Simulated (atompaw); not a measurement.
Building the PAW (atompaw) potential for lanthanum (PBEsol, scalar-relativistic).

Input for atompaw 4.2.0.5:

```
La 57
GGA-PBESOL scalarrelativistic loggrid 2001 logderivrange -5 5 251
6 6 5 4 0 0
6 1 0
5 2 1
4 3 0
0 0 0
c
c
c
c
v
v
c
c
c
v
v
c
c
v
v
3
3.00 2.35 2.15 1.90
n
n
y
1.85
n
y
0.4
n
custom rrkj gramschmidtortho sinc
4 0 troulliermartins
1.80
3.00
2.30
3.00
3.00
3.00
1.50
1.50
PWSCFOUT
UPFDX 0.0125d0 UPFXMIN -7.d0 UPFZMESH 57.d0
END
```

Command:

```bash
atompaw < La.input > La.log
```

Output (summary file):

```
[... start of the log left out ...]
         rc =    3.0002549468383508
        irc =         1512
   rc_shape =    2.3560154287795405
    rc_vloc =    2.1590782274953013
    rc_core =    1.9004720527469185
   Vloc: Norm-conserving Troullier-Martins with l= 4;e=   0.0000E+00
   Projector type: RRKJ pseudization + Gram-Schmidt ortho.
   Sinc^2 compensation charge shape zeroed at   2.3560E+00

 Number of basis functions     8
 No.   n  nodes  l      Energy         Cp coeff         Occ
  1    5    4    0   -0.2862632E+01  0.1000000E+01  0.2000000E+01
  2    6    5    0   -0.2723286E+00 -0.4988668E-01  0.2000000E+01
  3    5    3    1   -0.1646320E+01  0.1000000E+01  0.6000000E+01
  4    6    4    1   -0.9838190E-01 -0.1226458E+00  0.0000000E+00
  5    5    2    2   -0.2280436E+00  0.1000000E+01  0.1000000E+01
  6  999    3    2    0.1850000E+01 -0.5775814E+00  0.0000000E+00
  7    4    0    3   -0.3225506E+00  0.1000000E+01  0.0000000E+00
  8  999    1    3    0.4000000E+00 -0.2180122E-02  0.0000000E+00

 Eigenvalues of overlap operator (in the basis of projectors):
    1       -1.12745367E+00
    2       -3.06483081E-01
    3        3.85009953E-02
    4        1.74544471E-01
    5        8.37455531E-01
    6        2.13290955E+00
    7        3.92302519E+00
    8        1.04246922E+02

The overlap operator has at least one negative eigenvalue!
It might be not positive definite...
Program is stopping.
This probably means that your projectors are too similar
or that your PAW basis is incomplete.
Advice: try to change your input parameters (f.i. : reference energies).
```

The run stopped because the overlap operator built from these waves and projectors is not positive definite.

The run took about 17 s on one core of a shared server CPU.
